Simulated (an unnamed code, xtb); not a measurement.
Ranking isomers of CH6F2Si2

5 gas-phase structures of CH6F2Si2, found in a search over its isomers (lower ones may exist). Each was relaxed with GFN2-xTB; where two conformers were screened, the lower at r2SCAN-D4/def2-SVP is listed:

A. `F[SiH2]C[SiH2]F`, a singlet
B. `C[Si@H](F)[SiH2]F`, a singlet
C. `F[SiH](F)C[SiH3]`, a singlet
D. `C[Si](F)(F)[SiH3]`, a singlet
E. `C[SiH2][SiH](F)F`, a singlet

Q: Which do you expect lowest at r2SCAN-D4/def2-SVP, and how would the others follow?

A: Calculated order at r2SCAN-D4/def2-SVP: C (0.0), D (11.0), A (27.6), E (32.6), B (59.0) kJ/mol.

Energies above the lowest of each column, in kJ/mol; the last columns are at B3LYP/6-31G* geometries and were run for some of them only (a dash: not run or not comparable):

```tsv
structure	GFN2-xTB	HF/STO-3G	r2SCAN-D4/def2-SVP	B3LYP/6-31G*	CCSD(T)/def2-SVP + ΔMP2/def2-TZVPP
C	12.4	14.1	0.0	6.7	0.0
D	43.2	0.0	11.0	0.0	14.4
A	0.0	34.7	27.6	30.1	–
E	30.5	21.1	32.6	22.0	30.5
B	22.2	40.3	59.0	–	–
```

CCSD(T)/def2-SVP + ΔMP2/def2-TZVPP puts C lowest of those it was run on; GFN2-xTB picks A, HF/STO-3G picks D, B3LYP/6-31G* picks D. Flexible structures stand in one conformer each, not always the lowest. Frequencies (B3LYP/6-31G*) were run for C, D, E alone. ΔMP2 is the change of the MP2 energy from the smaller to the larger basis.

Over these structures GFN2-xTB departs from r2SCAN-D4/def2-SVP by 22.3 kJ/mol on average once a common shift is removed. The r2SCAN-D4/def2-SVP energy: about 1.8 s on a shared host (unnamed code, xtb 6.7.1 (Pople sets with spherical d functions)).

Hardware for the timed runs behind this: 2 threads of Arm Neoverse V2. The machines were shared, and the unnamed code was a development build.
